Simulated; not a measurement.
One molecule, several partners

CS₂ beside different partners, each pair relaxed from a docking trial to one local arrangement, named by its closest contact against the van der Waals radii; a more strongly bound one may exist. Pairs that react, share a proton or have a doubtful reference are left out. Counterpoise interaction energies from the frozen fragments; negative means bound. Gas-phase electronic energies, without zero-point energy, by CCSD(T) at an estimated basis limit (MP2 extrapolated from triple and quadruple zeta, plus CCSD(T) − MP2 in triple zeta); the program, def2-TZVPPD and QZVPPD, frozen cores, on PBE0-D4/def2-TZVP structures. Extrapolation: Hartree–Fock as exp(−7.88 √X), correlation as X^−2.97.

```json
{"partner": "CO", "closest contact, atom of CS₂ first (Å)": "S···C 3.69", "Hartree–Fock limit (kcal/mol)": "0.79", "interaction energy (kcal/mol)": "-0.94"}
{"partner": "K⁺", "closest contact, atom of CS₂ first (Å)": "C···K 3.77", "Hartree–Fock limit (kcal/mol)": "-4.25", "interaction energy (kcal/mol)": "?"}
{"partner": "H₂", "closest contact, atom of CS₂ first (Å)": "C···H 3.32", "Hartree–Fock limit (kcal/mol)": "0.34", "interaction energy (kcal/mol)": "-0.49"}
{"partner": "C₂H₂ (SMILES C#C)", "closest contact, atom of CS₂ first (Å)": "S···C 3.78", "Hartree–Fock limit (kcal/mol)": "1.02", "interaction energy (kcal/mol)": "-1.29"}
{"partner": "H₂S", "closest contact, atom of CS₂ first (Å)": "S···H 3.14", "Hartree–Fock limit (kcal/mol)": "0.91", "interaction energy (kcal/mol)": "-1.56"}
{"partner": "CH₄", "closest contact, atom of CS₂ first (Å)": "C···C 3.79", "Hartree–Fock limit (kcal/mol)": "0.66", "interaction energy (kcal/mol)": "-0.99"}
```

What is the interaction energy with K⁺? (To be estimated.)

The calculation gives: -5.34 kcal/mol. It counts from the two fragments frozen as in the pair.

The T1 diagnostic stays at or below 0.020. The outer cores of K are correlated in sets not built for that, so values that involve them are less sure.

For scale, one of the runs: CCSD(T)/def2-TZVPPD, 247 basis functions, launched by `dft run in.yaml --threads 4 --pin off --events-out ev --progress --plain --max-ram 9574MiB`. The run took 110 s on 4 CPU threads of an Arm Neoverse V1 (shared host), with 4.8 GiB of host memory at its peak.
